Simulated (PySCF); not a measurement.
A side-by-side comparison of computed properties.

First species: C5H14FNSi2.
SMILES: `C=C(F)C[Si@@](C)([SiH3])NC`

Second species: C₅H₁₁NP₂Si.
Geometry (GFN2-xTB, Å), atoms numbered from 1 in this order:
```xyz
20
C5H11NP2Si angstrom
N      1.4543   -1.3984   -2.7241
C      1.5826   -1.2465   -1.5977
C      1.6903   -0.9983   -0.1855
C      0.9557    0.2969    0.1517
C      0.7919    0.5961    1.6494
C     -0.6645    1.0816    1.6777
Si    -0.9712    0.3137   -0.0597
P     -1.9484    1.6444   -1.6119
P     -1.6843   -1.8294    0.1050
H      1.2303   -1.8379    0.3480
H      2.7476   -0.9441    0.0924
H      1.4458    1.1281   -0.3594
H      0.8934   -0.3211    2.2289
H      1.5062    1.3246    2.0323
H     -0.7301    2.1670    1.6782
H     -1.2379    0.7128    2.5229
H     -0.7638    2.2585   -1.9834
H     -1.8338    0.6965   -2.6145
H     -3.0139   -1.5211   -0.1213
H     -1.4553   -2.1125   -1.2320
```

Levels: PBE0/pcSseg-1 for dipole moment, HOMO energy, LUMO energy and HOMO–LUMO gap; GFN2-xTB for rotational constant A and rotational constant C. Geometries: GFN2-xTB. Each structure is a single optimised conformer of the isolated species, non-relativistic unless stated; the electronic structure was computed with PySCF and density fitting.

The conformers computed, where there is a choice (atom-mapped SMILES and torsion angles):
- `[CH2:1]=[C:2]([F:3])[CH2:4][Si@@:5]([CH3:6])([SiH3:7])[NH:8][CH3:9]`: C1–C2–C4–Si5 -108°, C2–C4–Si5–C6 166°, C4–Si5–N8–C9 61°
- `[N:1]#[C:2][CH2:3][C@@H:4]1[CH2:5][CH2:6][Si:7]1([PH2:8])[PH2:9]`: C2–C3–C4–C5 171°, H–P8–Si7–C6 83°, H–P8–Si7–C6 176°, H–P9–Si7–C6 101°, H–P9–Si7–C6 -166°

Which of the two has the higher rotational constant A, and by how much?

The first: 1.155 GHz against 0.982 GHz, a difference of 0.173 GHz.

Which has the higher LUMO energy?

The first: 0.25 eV against -0.29 eV, a difference of 0.54 eV.

Which of the two has the higher HOMO–LUMO gap, and by how much?

The second: 7.08 eV against 6.81 eV, a difference of 0.27 eV.

Which of the two has the higher HOMO energy, and by how much?

The first: -6.56 eV against -7.37 eV, a difference of 0.81 eV.

Which has the higher rotational constant C?

The second: 0.710 GHz against 0.685 GHz, a difference of 0.025 GHz.

Which of the two has the higher dipole moment, and by how much?

The second: 3.10 D against 2.29 D, a difference of 0.81 D.

On the first: A dipole of 2.29 D is allowed in C1, and pure rotational transitions are dipole-allowed. The dipole matches unit charges of opposite sign 0.48 Å apart (1 e·Å = 4.8032 D).

On the second: In atomic units the dipole is 1.22 e·bohr (1 au = 2.5417 D).

Timing: of two timed runs behind this (PBE0/pcSseg-1 NMR shielding; inputs of 20 to 23 atoms), the shorter needed 99 s of wall time and the longer 2.2 min, on one thread of Arm Neoverse N1. The hosts were shared with other jobs, which can slow a run.
